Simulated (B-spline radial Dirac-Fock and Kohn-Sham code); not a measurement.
## Electron momentum distribution of Ds⁸⁺: Compton profiles

System: darmstadtium as Ds⁸⁺ in the configuration [Rn] 5f14 6d2 (predicted ground configuration).

Input file task.json (cfg lists n, l and occupation; rrms is the nuclear radius in fm):

```json
{"items": [{
  "Z": 110,
  "q": 8,
  "cfg": [[1, 0, 2], [2, 0, 2], [2, 1, 6], [3, 0, 2], [3, 1, 6], [3, 2, 10], [4, 0, 2], [4, 1, 6], [4, 2, 10], [4, 3, 14], [5, 0, 2], [5, 1, 6], [5, 2, 10], [5, 3, 14], [6, 0, 2], [6, 1, 6], [6, 2, 2]],
  "A": 282,
  "rrms": 6.0522,
  "do": ["scatter"],
  "s": [0.0, 0.09, 0.11, 0.13, 0.15, 0.18, 0.21, 0.24, 0.28, 0.33, 0.39, 0.46, 0.54, 0.64, 0.75, 0.88, 1.03, 1.21, 1.42, 1.67, 1.96, 2.3, 2.7],
  "pz": [0, 0.1, 0.14, 0.2, 0.29, 0.41, 0.58, 0.83, 1.2, 1.7, 2.4, 3.4, 4.8, 6.8, 9.7, 14.0, 20.0, 28.0, 40.0, 56.0, 80.0],
  "hv_scatter": [1000, 2000, 10000, 17479.3, 20000, 100000, 200000, 500000]
}]}
```

Launch: `python xray_run.py task.json out`

Model: the impulse approximation on Dirac-Fock orbitals of the configuration average with a finite nucleus. Program: an atomic code on a B-spline grid. pz is in atomic units of momentum; subshell profiles are per electron, for a selection of subshells; open shells are spread over both j values by their weights.

| pz | J total | J 1s1/2 | J 3p3/2 | J 4d5/2 | J 6d5/2 |
| --- | --- | --- | --- | --- | --- |
| 0 | 8.123 | 0.00540 | 0.0303 | 0.0461 | 0.247 |
| 0.2 | 8.103 | 0.00540 | 0.0303 | 0.0461 | 0.247 |
| 0.29 | 8.080 | 0.00540 | 0.0303 | 0.0461 | 0.247 |
| 0.41 | 8.034 | 0.00540 | 0.0303 | 0.0461 | 0.247 |
| 0.58 | 7.936 | 0.00540 | 0.0303 | 0.0461 | 0.246 |
| 0.83 | 7.710 | 0.00540 | 0.0303 | 0.0461 | 0.241 |
| 1.2 | 7.198 | 0.00540 | 0.0302 | 0.0461 | 0.215 |
| 1.7 | 6.339 | 0.00539 | 0.0302 | 0.0461 | 0.143 |
| 2.4 | 5.347 | 0.00539 | 0.0302 | 0.0460 | 0.0485 |
| 3.4 | 4.409 | 0.00539 | 0.0301 | 0.0457 | 0.0106 |
| 4.8 | 3.166 | 0.00538 | 0.0297 | 0.0441 | 0.00867 |
| 6.8 | 2.028 | 0.00536 | 0.0283 | 0.0377 | 0.00262 |
| 9.7 | 1.366 | 0.00532 | 0.0242 | 0.0222 | 0.000836 |
| 14 | 0.8033 | 0.00523 | 0.0155 | 0.00605 | 0.000471 |
| 20 | 0.4188 | 0.00507 | 0.00574 | 0.00215 | 8.35e-05 |
| 28 | 0.2053 | 0.00478 | 0.00163 | 0.00180 | 6.66e-05 |
| 40 | 0.08763 | 0.00425 | 0.00133 | 0.000617 | 2.58e-05 |
| 56 | 0.03617 | 0.00347 | 0.000794 | 0.000106 | 4.54e-06 |
| 80 | 0.01389 | 0.00242 | 0.000219 | 9.64e-06 | < 1e-6 |

J(0) = 8.123. The 6p3/2 subshell gives the largest part, 13 %.

Mean momentum ⟨p⟩ by subshell (a.u.): 1s1/2 167, 2s1/2 58.9, 2p1/2 75.1, 2p3/2 51.2, 3s1/2 27.7, 3p1/2 32.8, 3p3/2 25.8, 3d3/2 30.9, 3d5/2 29.2, 4s1/2 14.9, 4p1/2 16.8, 4p3/2 14.0, 4d3/2 15.8, 4d5/2 15.2, 4f5/2 17.0, 4f7/2 16.6, 5s1/2 7.96, 5p1/2 8.64, 5p3/2 7.29, 5d3/2 7.66, 5d5/2 7.32, 5f5/2 6.99, 5f7/2 6.82, 6s1/2 3.78, 6p1/2 3.96, 6p3/2 3.24, 6d3/2 3.08, 6d5/2 2.94.

Values without a named source are computed, but for edge energies of neutral atoms, which are taken from tables.
